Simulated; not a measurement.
Values are calculated unless marked as measured or tabulated.
All-electron atom: Lr44+ in [Kr] 4d10 4f13 (the NIST ground configuration).

Level of theory: Dirac Kohn-Sham, PBE, spin-unpolarised, spherical densities, finite nucleus; open shells fill j = l - 1/2 first; Fermi nuclear charge, rms radius 5.95 fm (estimated from 0.836 A^(1/3) + 0.57 fm) (a radial shooting solver on a logarithmic mesh with Libxc functionals).

Energy parts (eV):
part                       energy
total                  -996898.00
kinetic                1318947.76
electron-nucleus      -2557790.86
Hartree                 256231.99
exchange-correlation    -14286.89

Orbitals (lengths in bohr, moments of r in powers of bohr; r(90%) holds 90 % of the orbital's charge):
1s1/2: occ. 2; eigenvalue (eV) -154982.1; r(90%) 0.0215
2s1/2: occ. 2; eigenvalue (eV) -31640.88; r(90%) 0.0752
2p1/2: occ. 2; eigenvalue (eV) -30749.99; r(90%) 0.0643
2p3/2: occ. 4; eigenvalue (eV) -23911.65; r(90%) 0.0800
3s1/2: occ. 2; eigenvalue (eV) -9476.306; r(90%) 0.182
3p1/2: occ. 2; eigenvalue (eV) -9056.510; r(90%) 0.174
3p3/2: occ. 4; eigenvalue (eV) -7425.619; r(90%) 0.203
3d3/2: occ. 4; eigenvalue (eV) -6769.308; r(90%) 0.180
3d5/2: occ. 6; eigenvalue (eV) -6462.491; r(90%) 0.188
4s1/2: occ. 2; eigenvalue (eV) -3696.854; r(90%) 0.374
4p1/2: occ. 2; eigenvalue (eV) -3498.325; r(90%) 0.373
4p3/2: occ. 4; eigenvalue (eV) -3030.550; r(90%) 0.423
4d3/2: occ. 4; eigenvalue (eV) -2719.403; r(90%) 0.419
4d5/2: occ. 6; eigenvalue (eV) -2635.446; r(90%) 0.432
4f5/2: occ. 6; eigenvalue (eV) -2231.667; r(90%) 0.411
4f7/2: occ. 7; eigenvalue (eV) -2206.839; r(90%) 0.416

The highest occupied level is 4f7/2 at -2206.8 eV. The electron density at the nucleus is 1.569e+07 e/bohr^3. Summed over all electrons, <r^2> = 3.127 bohr^2, which gives a Langevin (diamagnetic) susceptibility term of -2.48 x 10^-6 cm^3/mol. For comparison, the ionisation energy in NIST's Atomic Spectra Database is 2100 eV (theoretical). In exact Kohn-Sham theory the highest level is minus the ionisation energy, but local and semilocal functionals leave it too shallow, through self-interaction and a potential that decays too fast; potentials with the right tail come closer. The density falls to 0.001 e/bohr^3 at r = 0.91 bohr.

Beside tabulated values, note that spin-unpolarised runs miss the spin-polarisation part of the exchange energy of open shells.

The run behind this took 3.8 s of wall time on one thread (processor not recorded).
